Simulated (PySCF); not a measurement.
# Which determinant of At2 lies lowest?

Unrestricted PBE0; At def2-SVP with ECP60; scalar-relativistic core potentials (PySCF 2.14). Outer shells of the fragments: At 5d10 6s2 6p5; At 5d10 6s2 6p5.

Followed along the bond (rough minima from three points):

```csv
2Ms+1,unpaired,⟨S²⟩ at the start,R at minimum (Å),Te (eV)
1,none,0.00,2.89,0.00
3,"σ ↑, π ↑",2.00,none in the scan,≤ 1.00
1,"σ ↑, π ↓",1.00,none in the scan,≤ 1.21
```

Solutions found at the starting distance of 2.850 Å, counted from the lowest of them; the search is not exhaustive and high or unbound solutions are not listed, so other states can lie among these:

```csv
2Ms+1,unpaired,term,E (eV),⟨S²⟩,⟨Lz²⟩
1,none,¹Σ⁺,0.00,0.00,0.00
3,"σ ↑, π ↑",³Π,1.35,2.00,1.00
1,"σ ↑, π ↓",mixed,1.55,1.00,1.00
3,π ↑↑,³Σ⁻,3.52,2.00,0.00
1,π ↑↓,mixed,3.73,1.00,2.01
3,σ ↑↑,³Σ⁺,3.93,2.00,0.00
```

A term symbol is given only where ⟨S²⟩ and ⟨Lz²⟩ are close to those of a pure state; real π, δ and φ orbitals otherwise mix terms, and g/u labels are left off.

These are scalar-relativistic numbers at best; spin–orbit coupling would shift them, the dissociation energy most. Counting both spins, an empty level lies below a filled one in some of these solutions, because spin and occupation are held.

The PySCF run behind this (2 atoms in its input) took 14 s on one thread (processor not recorded).
